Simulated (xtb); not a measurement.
xtb input (GFN1-xTB):

```bash
xtb mol.xyz --gfn 1 --sp --chrg 0 --uhf 1
```
mol.xyz:
```
12

C      2.32392547    -0.13072028     0.28627980
C      0.98496526    -0.32276563     0.21932476
C      0.06429421     0.65095086    -0.23198067
C     -1.33674077     0.49584399    -0.31884094
C     -2.06812010    -0.60432030     0.00935337
H      2.99016038    -0.90565843     0.63863426
H      2.77196921     0.80948181    -0.01235026
H      0.59193334    -1.28493173     0.53164738
H      0.47594588     1.60623471    -0.53987106
H     -1.88135917     1.35824258    -0.69077543
H     -3.14333062    -0.60644307    -0.10015546
H     -1.61526338    -1.51085775     0.38805268
```

Output:

```
-----------------------------------------------------------
     |                   =====================                   |
     |                           x T B                           |
     |                   =====================                   |
     |                         S. Grimme                         |
     |          Mulliken Center for Theoretical Chemistry        |
     |                    University of Bonn                     |
      -----------------------------------------------------------

   xtb is free software: you can redistribute it and/or modify it under
   the terms of the GNU Lesser General Public License as published by
   the Free Software Foundation, either version 3 of the License, or
   (at your option) any later version.

   xtb is distributed in the hope that it will be useful,
   but WITHOUT ANY WARRANTY; without even the implied warranty of
   MERCHANTABILITY or FITNESS FOR A PARTICULAR PURPOSE.  See the
   GNU Lesser General Public License for more details.

   Cite this work as:
   * C. Bannwarth, E. Caldeweyher, S. Ehlert, A. Hansen, P. Pracht,
     J. Seibert, S. Spicher, S. Grimme, WIREs Comput. Mol. Sci., 2020, 11,
     e01493. DOI: 10.1002/wcms.1493

   for GFN2-xTB:
   * C. Bannwarth, S. Ehlert and S. Grimme., J. Chem. Theory Comput., 2019,
     15, 1652-1671. DOI: 10.1021/acs.jctc.8b01176
   for GFN1-xTB:
   * S. Grimme, C. Bannwarth, P. Shushkov, J. Chem. Theory Comput., 2017,
     13, 1989-2009. DOI: 10.1021/acs.jctc.7b00118
   for GFN0-xTB:
   * P. Pracht, E. Caldeweyher, S. Ehlert, S. Grimme, ChemRxiv, 2019, preprint.
     DOI: 10.26434/chemrxiv.8326202.v1
   for GFN-FF:
   * S. Spicher and S. Grimme, Angew. Chem. Int. Ed., 2020, 59, 15665-15673.
     DOI: 10.1002/anie.202004239

   for ALPB and GBSA implicit solvation:
   * S. Ehlert, M. Stahn, S. Spicher, S. Grimme, J. Chem. Theory Comput.,
     2021, 17, 4250-4261. DOI: 10.1021/acs.jctc.1c00471

   for ddCOSMO and CPCM-X implicit solvation:
   * M. Stahn, S. Ehlert, S. Grimme, J. Phys. Chem. A,
     2023, XX, XXXX-XXXX. DOI: 10.1021/acs.jpca.3c04382

   for DFT-D4:
   * E. Caldeweyher, C. Bannwarth and S. Grimme, J. Chem. Phys., 2017,
     147, 034112. DOI: 10.1063/1.4993215
   * E. Caldeweyher, S. Ehlert, A. Hansen, H. Neugebauer, S. Spicher,
     C. Bannwarth and S. Grimme, J. Chem. Phys., 2019, 150, 154122.
     DOI: 10.1063/1.5090222
   * E. Caldeweyher, J.-M. Mewes, S. Ehlert and S. Grimme, Phys. Chem. Chem. Phys.
     2020, 22, 8499-8512. DOI: 10.1039/D0CP00502A

   for sTDA-xTB:
   * S. Grimme and C. Bannwarth, J. Chem. Phys., 2016, 145, 054103.
     DOI: 10.1063/1.4959605

   in the mass-spec context:
   * V. Asgeirsson, C. Bauer and S. Grimme, Chem. Sci., 2017, 8, 4879.
[...]
 printout                       ...        0 min,  0.000 sec (  2.055%)

         :::::::::::::::::::::::::::::::::::::::::::::::::::::
         ::                     SUMMARY                     ::
         :::::::::::::::::::::::::::::::::::::::::::::::::::::
         :: total energy             -14.239278730470 Eh    ::
         :: gradient norm              0.009323904486 Eh/a0 ::
         :: HOMO-LUMO gap              2.901319098631 eV    ::
         ::.................................................::
         :: SCC energy               -14.491138514699 Eh    ::
         :: -> electrostatic           0.000475776805 Eh    ::
         :: repulsion energy           0.255667180124 Eh    ::
         :: dispersion energy         -0.003807395896 Eh    ::
         :: halogen bond corr.         0.000000000000 Eh    ::
         :: add. restraining           0.000000000000 Eh    ::
         :: total charge               0.000000000000 e     ::
         :::::::::::::::::::::::::::::::::::::::::::::::::::::

           -------------------------------------------------
          |                Property Printout                |
           -------------------------------------------------

    * Orbital Energies and Occupations

         #    Occupation            Energy/Eh            Energy/eV
      -------------------------------------------------------------
         1        2.0000           -0.6547717             -17.8172
         2        2.0000           -0.6458863             -17.5755
         3        2.0000           -0.6253018             -17.0153
         4        2.0000           -0.6043675             -16.4457
         5        2.0000           -0.5828746             -15.8608
         6        2.0000           -0.5628384             -15.3156
         7        2.0000           -0.5445996             -14.8193
         8        2.0000           -0.5178985             -14.0927
         9        2.0000           -0.5052559             -13.7487
        10        2.0000           -0.4893500             -13.3159
        11        2.0000           -0.4854894             -13.2108
        12        2.0000           -0.4707127             -12.8087
        13        2.0000           -0.4443847             -12.0923
        14        1.0000           -0.3594414              -9.7809 (HOMO)
        15                         -0.2528199              -6.8796 (LUMO)
        16                         -0.1717949              -4.6748
        17                         -0.1223917              -3.3304
Note: The following floating-point exceptions are signalling: IEEE_DENORMAL
normal termination of xtb
        18                         -0.1088395              -2.9617
        19                         -0.1032203              -2.8088
        20                         -0.0835462              -2.2734
        21                         -0.0817971              -2.2258
        22                         -0.0491542              -1.3376
        23                         -0.0396672              -1.0794
        24                          0.1744772               4.7478
        25                          0.2093815               5.6976
       ...                                ...                  ...
        34                          0.5753738              15.6567
      -------------------------------------------------------------
                  HL-Gap            0.1066215 Eh            2.9013 eV
             Fermi-level           -0.3540219 Eh           -9.6334 eV

  Mulliken/CM5 charges         n(s)   n(p)   n(d)
     1C    -0.07311 -0.17548   1.054  3.019  0.000
     2C    -0.01530 -0.07531   1.057  2.959  0.000
     3C    -0.03486 -0.09230   1.070  2.965  0.000
     4C    -0.01660 -0.07645   1.057  2.960  0.000
     5C    -0.07485 -0.17735   1.053  3.021  0.000
     6H     0.03340  0.08605   0.967  0.000  0.000
     7H     0.03181  0.08490   0.968  0.000  0.000
     8H     0.02775  0.08502   0.972  0.000  0.000
     9H     0.02896  0.08566   0.971  0.000  0.000
    10H     0.02682  0.08300   0.973  0.000  0.000
    11H     0.03343  0.08614   0.967  0.000  0.000
    12H     0.03255  0.08612   0.967  0.000  0.000

Wiberg/Mayer (AO) data.
largest (>0.10) Wiberg bond orders for each atom

 ---------------------------------------------------------------------------
     #   Z sym  total        # sym  WBO       # sym  WBO       # sym  WBO
 ---------------------------------------------------------------------------
     1   6 C    3.908 --     2 C    1.683     6 H    0.982     7 H    0.981
                             3 C    0.116
     2   6 C    3.996 --     1 C    1.683     3 C    1.296     8 H    0.968
     3   6 C    3.846 --     4 C    1.306     2 C    1.296     9 H    0.974
                             5 C    0.124     1 C    0.116
     4   6 C    3.996 --     5 C    1.667     3 C    1.306    10 H    0.971
     5   6 C    3.896 --     4 C    1.667    11 H    0.983    12 H    0.979
                             3 C    0.124
     6   1 H    1.006 --     1 C    0.982
     7   1 H    1.003 --     1 C    0.981
     8   1 H    1.004 --     2 C    0.968
     9   1 H    1.003 --     3 C    0.974
    10   1 H    1.005 --     4 C    0.971
    11   1 H    1.006 --     5 C    0.983
    12   1 H    1.004 --     5 C    0.979
 ---------------------------------------------------------------------------

Topologies differ in total number of bonds
Writing topology from bond orders to xtbtopo.mol

 dipole moment from electron density (au)
     X       Y       Z
  -0.0089   0.0216  -0.0088  total (Debye):    0.064

           -------------------------------------------------
          | TOTAL ENERGY              -14.239278730470 Eh   |
          | GRADIENT NORM               0.009323904486 Eh/α |
          | HOMO-LUMO GAP               2.901319098631 eV   |
           -------------------------------------------------

------------------------------------------------------------------------
------------------------------------------------------------------------
 total:
 SCF:
```
